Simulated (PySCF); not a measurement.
Atomic charges against the basis set

Compound: C6H5F.
Bonds: C1–C2, C2–C3 (triple), C3–C4, C4–C5 (double), C5–F6, C5–C7, C4–C7. Hydrogens: H8, H9, H10 on C1; H11, H12 on C7.

PBE0 throughout (PySCF), one geometry, spherical d and f functions. Geometry: PBE0-D3(BJ)/def2-SVP; no solvent, vibrations or thermal averaging. The first 7 of 9 kinds of atom are listed.

Mulliken charges (e):

| basis | functions | C1 | C2 | C3 | C4 | C5 | F6 | C7 |
| --- | --- | --- | --- | --- | --- | --- | --- | --- |
| STO-3G | 40 | -0.249 | -0.028 | -0.057 | -0.050 | +0.080 | -0.026 | -0.150 |
| 6-31G | 73 | -0.471 | -0.139 | -0.207 | +0.099 | +0.310 | -0.253 | -0.319 |
| pcSseg-0 | 73 | -0.576 | -0.083 | -0.191 | -0.039 | +0.302 | -0.337 | -0.381 |
| 6-31G* | 108 | -0.640 | -0.226 | +0.310 | -0.001 | +0.207 | -0.242 | -0.408 |
| cc-pVDZ | 123 | -0.059 | -0.444 | +0.446 | -0.058 | -0.091 | -0.084 | -0.072 |
| def2-SVP | 123 | +0.001 | -0.224 | +0.016 | +0.012 | +0.057 | -0.146 | -0.081 |
| aug-cc-pVDZ | 206 | +0.413 | -1.174 | +0.952 | +0.686 | -0.342 | -0.544 | +0.644 |
| 6-311+G(2d,p) | 219 | -0.822 | +0.528 | -0.480 | +0.253 | +0.543 | -0.376 | -0.435 |
| def2-TZVP | 247 | -0.435 | -0.009 | +0.115 | -0.123 | +0.120 | -0.145 | -0.227 |
| cc-pVTZ | 280 | -0.321 | -0.244 | +0.361 | -0.110 | +0.075 | -0.104 | -0.218 |
| IGLO-III | 295 | -0.318 | -0.036 | -0.018 | -0.082 | +0.188 | -0.175 | -0.190 |
| pcSseg-2 | 322 | -0.030 | -0.121 | -0.080 | +0.015 | +0.215 | -0.205 | -0.071 |

IAO charges (e):

| basis | functions | C1 | C2 | C3 | C4 | C5 | F6 | C7 |
| --- | --- | --- | --- | --- | --- | --- | --- | --- |
| STO-3G | 40 | -0.415 | -0.009 | -0.061 | -0.071 | +0.143 | -0.044 | -0.261 |
| 6-31G | 73 | -0.449 | -0.010 | -0.073 | -0.048 | +0.258 | -0.199 | -0.285 |
| pcSseg-0 | 73 | -0.440 | -0.013 | -0.070 | -0.063 | +0.253 | -0.182 | -0.288 |
| 6-31G* | 108 | -0.429 | -0.013 | -0.076 | -0.063 | +0.296 | -0.208 | -0.270 |
| cc-pVDZ | 123 | -0.430 | -0.014 | -0.080 | -0.062 | +0.296 | -0.206 | -0.270 |
| def2-SVP | 123 | -0.422 | -0.011 | -0.078 | -0.063 | +0.296 | -0.207 | -0.263 |
| aug-cc-pVDZ | 206 | -0.438 | -0.015 | -0.083 | -0.058 | +0.300 | -0.218 | -0.276 |
| 6-311+G(2d,p) | 219 | -0.440 | -0.015 | -0.083 | -0.058 | +0.300 | -0.219 | -0.277 |
| def2-TZVP | 247 | -0.439 | -0.016 | -0.081 | -0.060 | +0.304 | -0.218 | -0.278 |
| cc-pVTZ | 280 | -0.441 | -0.016 | -0.081 | -0.060 | +0.303 | -0.216 | -0.279 |
| IGLO-III | 295 | -0.441 | -0.015 | -0.082 | -0.059 | +0.303 | -0.220 | -0.278 |
| pcSseg-2 | 322 | -0.440 | -0.015 | -0.082 | -0.059 | +0.304 | -0.219 | -0.278 |

Hirshfeld charges (e):

| basis | functions | C1 | C2 | C3 | C4 | C5 | F6 | C7 |
| --- | --- | --- | --- | --- | --- | --- | --- | --- |
| STO-3G | 40 | -0.002 | -0.055 | -0.072 | -0.037 | +0.054 | +0.024 | -0.045 |
| 6-31G | 73 | -0.071 | -0.035 | -0.074 | -0.015 | +0.076 | -0.055 | -0.073 |
| pcSseg-0 | 73 | -0.076 | -0.031 | -0.078 | -0.018 | +0.082 | -0.044 | -0.077 |
| 6-31G* | 108 | -0.072 | -0.038 | -0.075 | -0.019 | +0.080 | -0.043 | -0.075 |
| cc-pVDZ | 123 | -0.084 | -0.033 | -0.075 | -0.019 | +0.078 | -0.035 | -0.083 |
| def2-SVP | 123 | -0.089 | -0.029 | -0.074 | -0.019 | +0.086 | -0.043 | -0.085 |
| aug-cc-pVDZ | 206 | -0.099 | -0.029 | -0.068 | -0.023 | +0.085 | -0.055 | -0.090 |
| 6-311+G(2d,p) | 219 | -0.091 | -0.031 | -0.070 | -0.025 | +0.085 | -0.057 | -0.084 |
| def2-TZVP | 247 | -0.095 | -0.030 | -0.070 | -0.023 | +0.087 | -0.053 | -0.087 |
| cc-pVTZ | 280 | -0.096 | -0.030 | -0.070 | -0.022 | +0.086 | -0.050 | -0.088 |
| IGLO-III | 295 | -0.099 | -0.029 | -0.069 | -0.024 | +0.086 | -0.055 | -0.090 |
| pcSseg-2 | 322 | -0.101 | -0.028 | -0.068 | -0.023 | +0.088 | -0.055 | -0.091 |

ESP-fitted charges (e):

| basis | functions | C1 | C2 | C3 | C4 | C5 | F6 | C7 |
| --- | --- | --- | --- | --- | --- | --- | --- | --- |
| STO-3G | 40 | -0.558 | +0.273 | -0.398 | +0.156 | +0.120 | -0.026 | -0.240 |
| 6-31G | 73 | -0.548 | +0.259 | -0.423 | +0.196 | +0.208 | -0.161 | -0.279 |
| pcSseg-0 | 73 | -0.664 | +0.305 | -0.459 | +0.191 | +0.217 | -0.155 | -0.310 |
| 6-31G* | 108 | -0.592 | +0.315 | -0.503 | +0.266 | +0.105 | -0.085 | -0.271 |
| cc-pVDZ | 123 | -0.541 | +0.306 | -0.523 | +0.275 | +0.096 | -0.085 | -0.228 |
| def2-SVP | 123 | -0.530 | +0.301 | -0.515 | +0.265 | +0.118 | -0.102 | -0.229 |
| aug-cc-pVDZ | 206 | -0.594 | +0.337 | -0.543 | +0.284 | +0.126 | -0.119 | -0.243 |
| 6-311+G(2d,p) | 219 | -0.617 | +0.335 | -0.534 | +0.283 | +0.117 | -0.115 | -0.249 |
| def2-TZVP | 247 | -0.616 | +0.343 | -0.549 | +0.297 | +0.109 | -0.107 | -0.247 |
| cc-pVTZ | 280 | -0.593 | +0.327 | -0.538 | +0.290 | +0.101 | -0.099 | -0.240 |
| IGLO-III | 295 | -0.589 | +0.323 | -0.531 | +0.283 | +0.115 | -0.113 | -0.240 |
| pcSseg-2 | 322 | -0.600 | +0.332 | -0.540 | +0.286 | +0.127 | -0.119 | -0.245 |

Task: Which scheme is steadiest as the basis changes?

Result: Largest range over the bases for any column: Hirshfeld 0.10 e, ESP-fitted 0.15 e, IAO 0.18 e, Mulliken 1.70 e. Hirshfeld charges move least and Mulliken charges most, counted in e. Without the minimal STO-3G basis the ranges are Hirshfeld 0.03, ESP-fitted 0.13, IAO 0.05, Mulliken 1.70 e.

Task: How much do the charges still move between the two largest bases, IGLO-III and pcSseg-2?

Result: At most, over all atoms: Mulliken 0.288 e, IAO 0.001 e, Hirshfeld 0.002 e, ESP-fitted 0.012 e.

Task: What do the same runs give for the total energy, the frontier levels and the dipole moment?

Result: 
| basis | energy (Eh) | HOMO (eV) | LUMO (eV) | μ (D) |
| --- | --- | --- | --- | --- |
| STO-3G | -326.7105 | -4.30 | 2.40 | 0.69 |
| 6-31G | -330.8617 | -6.41 | -0.36 | 2.13 |
| pcSseg-0 | -330.1972 | -6.77 | -0.74 | 2.08 |
| 6-31G* | -330.9446 | -6.30 | -0.28 | 1.68 |
| cc-pVDZ | -330.9703 | -6.42 | -0.44 | 1.73 |
| def2-SVP | -330.7105 | -6.53 | -0.55 | 1.80 |
| aug-cc-pVDZ | -330.9871 | -6.57 | -0.65 | 1.95 |
| 6-311+G(2d,p) | -331.0454 | -6.59 | -0.67 | 1.98 |
| def2-TZVP | -331.0772 | -6.56 | -0.62 | 1.88 |
| cc-pVTZ | -331.0659 | -6.53 | -0.58 | 1.84 |
| IGLO-III | -331.0809 | -6.58 | -0.65 | 1.94 |
| pcSseg-2 | -331.0767 | -6.59 | -0.65 | 1.93 |

The dipole is fixed by the density alone, so its range of 1.44 D shows that the density itself changes with the basis, not only its division among atoms.

Timing: 12 timed runs behind this (inputs of 12 atoms) took 3.4 to 52 s of wall time each (median 18 s), on one thread of Arm Neoverse V1. Among them: PBE0/STO-3G NMR shielding, 3.4 s; PBE0/6-31G NMR shielding, 6.1 s; PBE0/def2-SVP NMR shielding, 9.9 s; PBE0/6-311+G(2d,p) NMR shielding, 32 s; PBE0/cc-pVTZ NMR shielding, 38 s; PBE0/pcSseg-2 NMR shielding, 52 s. This isn't a like-for-like benchmark. The hosts were shared with other jobs.
